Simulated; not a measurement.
Values are calculated unless marked as measured or tabulated.
Ionisation ladder of einsteinium, from Es66+ to Es87+. Each ion is in the ground configuration listed by NIST, and IE = E(next ion) - E(this ion). Code: a radial shooting solver on a logarithmic mesh with Libxc functionals. Model: scalar-relativistic Kohn-Sham, PBE, spin-unpolarised, spherical densities, point nucleus.

species	configuration	E (hartree)	IE, Delta-SCF (eV)	-e(HOMO) (eV)	HOMO	<r> HOMO (bohr)	IE, NIST (eV)	kind	error (eV)
Es66+	[Ar] 3d10 4s2 4p3	-29968.0384	4832.4	4793.8	4p	0.272	4700	theory	+132.4
Es67+	[Ar] 3d10 4s2 4p2	-29790.4494	4917.3	4878.5	4p	0.271	5260	theory	-342.7
Es68+	[Ar] 3d10 4s2 4p1	-29609.7427	5002.2	4963.3	4p	0.270	5350	theory	-347.8
Es69+	[Ar] 3d10 4s2	-29425.9160	5634.6	5593.0	4s	0.255	5600	theory	+34.6
Es70+	[Ar] 3d10 4s1	-29218.8493	5725.1	5683.0	4s	0.254	5690	theory	+35.1
Es71+	[Ar] 3d10	-29008.4554	9076.6	8988.2	3d	0.122	8960	theory	+116.6
Es72+	[Ar] 3d9	-28674.8956	9267.3	9178.1	3d	0.121	9140	theory	+127.3
Es73+	[Ar] 3d8	-28334.3281	9459.5	9369.6	3d	0.121	9330	theory	+129.5
Es74+	[Ar] 3d7	-27986.6992	9653.1	9562.4	3d	0.120	9530	theory	+123.1
Es75+	[Ar] 3d6	-27631.9557	9848.1	9756.7	3d	0.119	9720	theory	+128.1
Es76+	[Ar] 3d5	-27270.0454	10044.5	9952.4	3d	0.119	9910	theory	+134.5
Es77+	[Ar] 3d4	-26900.9173	10242.3	10149.5	3d	0.118	10400	theory	-157.7
Es78+	[Ar] 3d3	-26524.5214	10441.3	10347.9	3d	0.117	10590	theory	-148.7
Es79+	[Ar] 3d2	-26140.8094	10641.7	10547.6	3d	0.117	10810	theory	-168.3
Es80+	[Ar] 3d1	-25749.7347	10843.2	10748.5	3d	0.116	11010	theory	-166.8
Es81+	[Ar]	-25351.2530	11958.7	11877.5	3p	0.129	11570	theory	+388.7
Es82+	[Ne] 3s2 3p5	-24911.7781	12140.9	12059.0	3p	0.128	11740	theory	+400.9
Es83+	[Ne] 3s2 3p4	-24465.6075	12323.4	12240.9	3p	0.128	11930	theory	+393.4
Es84+	[Ne] 3s2 3p3	-24012.7292	12506.1	12423.1	3p	0.127	12110	theory	+396.1
Es85+	[Ne] 3s2 3p2	-23553.1381	12688.6	12605.2	3p	0.127	13810	theory	-1121.4
Es86+	[Ne] 3s2 3p1	-23086.8397	12870.6	12787.0	3p	0.127	14030	theory	-1159.4
Es87+	[Ne] 3s2	-22613.8544	14545.7	14460.1	3s	0.123	14460	theory	+85.7

Reference values: NIST Atomic Spectra Database (exp. = measured, semi-emp. = semi-empirical, theory = theoretical value adopted there). The ionisation energy per charge of the ion left behind rises most, in proportion, at Es71+ ([Ar] 3d10), from 80.635 to 126.06 eV. Spin polarisation and multiplet splitting are left out, so open shells lie too high by an amount that depends on their filling. Spin-orbit splitting is averaged out at the scalar-relativistic level.

Beside tabulated values, note that spin-unpolarised runs miss the spin-polarisation part of the exchange energy of open shells, and scalar-relativistic runs lack spin-orbit coupling.

Cost: 23 timed runs behind this needed 0.05 to 0.11 s of wall time each (median 0.08 s), on one thread (processor not recorded).
